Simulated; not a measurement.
All-electron atom: Xe2+ in [Kr] 4d10 5s2 5p4. Calculated with a radial shooting solver on a logarithmic mesh with Libxc functionals: scalar-relativistic Kohn-Sham, PBEsol, spin-polarised, spherical densities, point nucleus; open shells are filled with parallel spins first (spin-orbit coupling, left out, can overturn this in heavy ions).

Normalised radial functions P(r) = r R(r), r in bohr:

r           6s up  6s down
0.001263   0.0144   0.0139
0.001471   0.0164   0.0158
0.001712   0.0186   0.0179
0.001993   0.0210   0.0203
0.00232    0.0237   0.0229
0.002701   0.0266   0.0257
0.003145   0.0298   0.0288
0.003661   0.0332   0.0321
0.004262   0.0368   0.0355
0.004961   0.0406   0.0391
0.005776   0.0443   0.0427
0.006724   0.0479   0.0462
0.007828   0.0512   0.0494
0.009113   0.0540   0.0521
0.01061    0.0559   0.0539
0.01235    0.0565   0.0546
0.01438    0.0555   0.0535
0.01674    0.0522   0.0504
0.01949    0.0463   0.0447
0.02268    0.0373   0.0360
0.02641    0.0247   0.0239
0.03074    0.0087   0.0084
0.03579   -0.0104  -0.0100
0.04167   -0.0316  -0.0305
0.04851   -0.0532  -0.0514
0.05647   -0.0727  -0.0702
0.06574   -0.0867  -0.0837
0.07653   -0.0916  -0.0884
0.08909   -0.0839  -0.0809
0.1037    -0.0613  -0.0592
0.1198    -0.0266  -0.0256
0.1394     0.0207   0.0200
0.1623     0.0712   0.0687
0.189      0.1134   0.1094
0.22       0.1345   0.1298
0.2561     0.1236   0.1193
0.2982     0.0766   0.0739
0.3471    -0.0002  -0.0003
0.4041    -0.0895  -0.0864
0.4704    -0.1651  -0.1594
0.5477    -0.2001  -0.1931
0.6376    -0.1757  -0.1694
0.7422    -0.0900  -0.0867
0.8641     0.0387   0.0376
1.006      0.1767   0.1707
1.171      0.2843   0.2743
1.363      0.3272   0.3152
1.587      0.2851   0.2747
1.848      0.1575   0.1533
2.151     -0.0340  -0.0282
2.504     -0.2482  -0.2329
2.915     -0.4355  -0.4160
3.394     -0.5543  -0.5391
3.951     -0.5855  -0.5796
4.599     -0.5311  -0.5351
5.354     -0.4148  -0.4270
6.233     -0.2781  -0.2942
7.257     -0.1590  -0.1740
8.448     -0.0767  -0.0872
9.835     -0.0306  -0.0363
11.45     -0.0098  -0.0122
13.33     -0.0025  -0.0032

6s up (empty): eigenvalue -11.552 eV, 5 radial nodes at r = 0.0330, 0.131, 0.347, 0.828, 2.10 bohr, <r> = 4.15 bohr, 90 % of the charge inside 5.89 bohr. 6s down (empty): eigenvalue -10.991 eV, 5 radial nodes at r = 0.0330, 0.131, 0.347, 0.828, 2.10 bohr, <r> = 4.25 bohr, 90 % of the charge inside 6.04 bohr.

The calculation behind this took 0.32 s of wall time on one thread (processor not recorded).
